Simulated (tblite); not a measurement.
Species: C4H14GeOSi.
Atom-mapped SMILES: `[CH3:1][C:2]([CH3:3])([CH3:4])[SiH2:5][O:6][GeH3:7]` (hydrogens: H8, H9, H10 on C1; H11, H12, H13 on C3; H14, H15, H16 on C4; H17, H18 on Si5; H19, H20, H21 on Ge7)

Geometry (GFN2-xTB, Å), atoms numbered from 1 in this order:
```xyz
21
C4H14GeOSi angstrom
C     -2.2340   -0.7321   -0.0451
C     -0.8527   -0.0808    0.0264
C     -0.9005    1.0737    1.0283
C     -0.4922    0.4781   -1.3508
Si     0.4397   -1.3845    0.5791
O      1.9251   -0.7432    0.7323
Ge     3.0562    0.4141    0.1060
H     -2.2399   -1.5480   -0.7641
H     -2.9887   -0.0058   -0.3464
H     -2.5168   -1.1359    0.9243
H      0.0765    1.5498    1.1121
H     -1.1901    0.7180    2.0149
H     -1.6204    1.8297    0.7134
H     -1.2145    1.2337   -1.6616
H      0.4970    0.9435   -1.3280
H     -0.4808   -0.3114   -2.1006
H      0.5123   -2.4562   -0.4189
H      0.1626   -1.8750    1.9278
H      2.5455    1.7896    0.4247
H      3.1718    0.2025   -1.3751
H      4.3170    0.0911    0.8415
```

Computed with GFN2-xTB (tblite): harmonic, unscaled wavenumbers at the GFN2-xTB geometry, gas phase. Errors from tens to a few hundred cm⁻¹ against measured bands are possible. Modes of hydrogen on germanium and silicon can be 10 to 20 % off. One conformer, not necessarily the lowest.

Harmonic wavenumbers (cm⁻¹): 55.1, 71.7, 80.9, 119.8, 161.1, 210.4, 229.0, 257.3, 267.1, 273.2, 355.4, 373.5, 399.2, 419.5, 521.3, 576.6, 596.2, 612.3, 624.1, 741.0, 758.5, 775.2, 803.1, 809.6, 890.5, 951.9, 963.9, 973.2, 973.7, 1030.2, 1034.7, 1222.1, 1222.7, 1239.4, 1405.6, 1410.6, 1430.3, 1491.7, 1496.4, 1498.7, 1509.9, 1512.8, 1515.8, 1932.3, 2003.0, 2044.3, 2220.2, 2266.7, 2953.7, 2989.8, 2992.2, 3000.6, 3001.4, 3016.6, 3025.1, 3029.6, 3035.8.

A = 2767, B = 705.6, C = 650.9 MHz; mass 180.003 u (most abundant isotopes); point group C1, symmetry number 1.

What is the zero-point energy?

½Σν̃ = 35688 cm⁻¹ = 426.93 kJ/mol.

Give the ideal-gas entropy at 400 K and 1 bar in the rigid-rotor, harmonic-oscillator model (classical rotation).

Translation 179.73, rotation 128.83, vibration 201.44: S = 510.0 J/(mol K).

And Cp and H(400 K) − H(0)?

Cp = 234.23 J/(mol K), of which vibrations give 200.97 (their classical limit is 57 R = 473.9); H(400 K) − H(0) = 55.52 kJ/mol without the zero-point energy, 42.21 from vibrations.

Blend soft modes into free rotors: weight 1/[1 + (100 cm⁻¹/ν̃)⁴] for the oscillator and the rest for a rotor with moment μB/(μ + B), μ = h/(8π²ν), B = 10⁻⁴⁴ kg m². What vibrational entropy results?

187.42 J/(mol K) in place of 201.44, which changes −T·S at 400 K by +5.61 kJ/mol.

What must be added to the electronic energy to get the Gibbs energy at 400 K and 1 bar?

ZPE + [H(400 K) − H(0)] − T·S = 426.93 + 55.52 − 204.00 = 278.45 kJ/mol.

Hindered rotation and anharmonicity are outside this model. Other conformers, if any are populated, would add a mixing term that is left out. The structure is chiral; the term R ln 2 for an equal mix with its mirror image is left out.
